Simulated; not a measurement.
Values are calculated unless marked as measured or tabulated.
Coulomb parameter of the 6d shell of neutral darmstadtium in the model configuration [Rn] 5f14 6d7 7s1 7p2, as a second difference U = [E(n + 0.5) + E(n - 0.5) - 2 E(n)] / (0.5)^2 with all orbitals relaxed. "Bare": the charge of the atom changes with n. "Screened": the 7p shell takes up the change at fixed total charge, which measures U(6d,6d) + U(7p,7p) - 2 U(6d,7p). Level of theory: scalar-relativistic Kohn-Sham, PBE, spin-unpolarised, spherical densities, finite nucleus; Fermi nuclear charge, rms radius 6.05 fm (estimated from 0.836 A^(1/3) + 0.57 fm) (a radial shooting solver on a logarithmic mesh with Libxc functionals).

start: configuration [Rn] 5f14 6d7 7s1 7p2; E - E(n) (eV) 0.000
bare +0.5: configuration [Rn] 5f14 6d7.5 7s1 7p2; E - E(n) (eV) -4.846
bare -0.5: configuration [Rn] 5f14 6d6.5 7s1 7p2; E - E(n) (eV) 6.983
screened +0.5: configuration [Rn] 5f14 6d7.5 7s1 7p1.5; E - E(n) (eV) -4.114
screened -0.5: configuration [Rn] 5f14 6d6.5 7s1 7p2.5; E - E(n) (eV) 4.589

U(bare) = 8.550 eV, U(screened by 7p) = 1.900 eV, against the Slater integral F0(6d,6d) = 13.743 eV with frozen orbitals. The step up makes a negative ion, whose loosely bound charge lowers the bare value.

Cost: 5 timed runs behind this needed 0.19 s of wall time each, on one thread (processor not recorded).
